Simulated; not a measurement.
Reactions of C4H5Ga, SMILES `C=CC#[C][GaH2]`.

Isolated molecules relaxed with PBE0-D4/def2-TZVP; ΔE leaves out vibrations. CCSD(T)/CBS is the MP2 limit (def2-TZVPP, def2-QZVPP) plus CCSD(T) − MP2 in def2-TZVPP, frozen cores. This one scheme is used for every species, atoms too. For atomizations the MP2-based limit and the directly extrapolated one differ by several kJ/mol either way, and by 10 to 25 for some Ge, Se and Sn compounds, so smaller differences from it don't rank the levels. Functionals use def2-TZVPP. No spin–orbit coupling; open shells (•) take unrestricted orbitals. Spin–orbit coupling would lower the free atoms: a little for C; clearly for Ga. For As, Ga, Se outer-core shells are correlated without core-valence functions, so the limit isn't a true one: a few kJ/mol of doubt a bond, and 10 to 20 or more in all where bonds break to atoms. Scalar relativity is left out up to krypton. Each species was taken in one conformer, which may not be the lowest.

```csv
reaction,CCSD(T)/CBS(def2) (kJ/mol)
`C=CC#[C][GaH2]` → 4 C• + Ga• + 5 H•,?
`C=CC#[C][GaH2]` + H₂ → `C#[C][GaH2]` + ethylene,-20
`C=CC#[C][GaH2]` + H₂ → `C#CC=C` + `[GaH3]`,34
`C=CC#[C][GaH2]` + `[CH3][AlH][OH]` → `[CH3][AlH][O][GaH2]` + `C#CC=C`,-33
`C=CC#[C][GaH2]` + H₂Se → `C=CC#C[SeH]` + `[GaH3]`,94
`C=CC#[C][GaH2]` + `O[SiH](S)Cl` → `S[SiH](Cl)[O][GaH2]` + `C#CC=C`,-46
`C=CC#[C][GaH2]` + arsine → `[GaH2][AsH2]` + `C#CC=C`,?
`C=CC#[C][GaH2]` + `C=CCS` → `C=CCSC=C` + `C#[C][GaH2]`,22
`C=CC#[C][GaH2]` + `CCCO` → `C=COCCC` + `C#[C][GaH2]`,39
`C=CC#[C][GaH2]` + `[NH2][Ga]([F])[F]` → `[F][Ga]([F])[NH][GaH2]` + `C#CC=C`,?
```

Fill in the missing values. (Best estimate.)

The calculation gave: `C=CC#[C][GaH2]` → 4 C• + Ga• + 5 H•: +3968.2 kJ/mol; `C=CC#[C][GaH2]` + arsine → `[GaH2][AsH2]` + `C#CC=C`: -15.8 kJ/mol; `C=CC#[C][GaH2]` + `[NH2][Ga]([F])[F]` → `[F][Ga]([F])[NH][GaH2]` + `C#CC=C`: -19.7 kJ/mol.

Largest T1 diagnostic: 0.014, for `[F][Ga]([F])[NH][GaH2]`.

Wall times of runs on species here (2 to 16 atoms): PBE0-D4/def2-TZVPP single point (20 runs), 0.05 to 7 s each on 2 to 4 threads, plus one NVIDIA H100 GPU for 2 of the runs; PBE0-D4/def2-TZVP vibrational analysis (17 runs), 0.15 s to 2.6 min each on 2 to 4 threads. They ran on various AMD EPYC, Arm Neoverse and Intel Xeon processors (where recorded). Some hosts and some GPUs were shared, and the program was a development build.
